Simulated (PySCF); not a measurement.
Isomers of C3H12BPSi, one conformer each. Theory: core-valence-separated Tamm–Dancoff BHandHLYP/aug-pcX-1 (pcseg-1 on H, def2-SVPD on P, def2-SVPD on Si) in PySCF, non-relativistic, gas phase, PBE0-D3(BJ)/def2-SVP geometry. The energies are unshifted.

P. `[SiH3]PB(C)CC`
Q. `BP[SiH2]CCC`

Main lines, eV (oscillator strength):
1. C K: 285.2 (0.010), 285.3 (0.008), 285.3 (0.011), 285.6 (0.012), 285.9 (0.011); B K: 185.7 (0.085), 191.6 (0.022), 192.0 (0.015)
2. C K: 284.8 (0.005), 284.9 (0.013), 285.1 (0.003), 285.4 (0.006), 285.6 (0.027); B K: 186.1 (0.089), 191.2 (0.014), 191.3 (0.011)
Listed: the first five lines at most of each edge with a tenth or more of its strongest line's intensity; roots within 0.03 eV on the same or equivalent atoms are summed. Only the lowest roots were sought, and the top ones are left out.

**Question.** Which spectrum belongs to which isomer?

**Answer.** 1 = Q, 2 = P.
- P: first C line listed at 284.8 eV, hole on the sp3 carbon bound to boron; first B line listed at 186.1 eV, hole on the three-coordinate boron.
- Q: first C line listed at 285.2 eV, hole on the sp3 carbon bound to silicon; first B line listed at 185.7 eV, hole on the three-coordinate boron.

**Question.** What are the ground-state energies of the isomers at BHandHLYP/aug-pcX-1 (pcseg-1 on H, def2-SVPD on P, def2-SVPD on Si), relative to the lowest?

**Answer.** P 0.0, Q 58.5 kJ/mol (electronic energies on these geometries, no dispersion or zero-point terms).

Time and hardware: two timed runs behind this (inputs of 18 atoms) took 27 s of wall time each, on one thread of Arm Neoverse V1. The hosts were shared with other jobs, which can slow a run.
